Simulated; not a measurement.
An input meant for Au₂Se (charge 0, singlet).

```yaml
crystal:
  periodic: [false, false, false]
  atoms:
    - {symbol: Au, position_ang: [-0.131873, 1.301578, 1.073039]}
    - {symbol: Au, position_ang: [-0.539136, -1.592028, -0.194190]}
    - {symbol: Se, position_ang: [0.671009, 0.290440, -0.878848]}
basis:
  gaussian: {orbitals: def2-mTZVP}
magnetization: {spin_polarized: true, initial_magnetization: 1}
hamiltonian: {xc: {name: revPBE}, dispersion: d3bjatm}
scf: {omitted_lower_state_checks: [starts]}
```

```sh
$ dft run in.yaml --threads 4 --pin off --events-out ev --progress --plain --max-ram 3916MiB
```

Output, abridged:

```
Error: a molecule whose nuclei and cores have a total charge of 72 cannot have a net charge of 0 together with 1 unpaired electrons
```

In this input the number of unpaired electrons doesn't fit the electron count. The input was rejected before any iteration.

Run time: the calculation behind this (3 atoms in its input) lasted 0.05 s of wall time on 4 threads of Arm Neoverse V1. The host was shared with other jobs. The program was a development build.
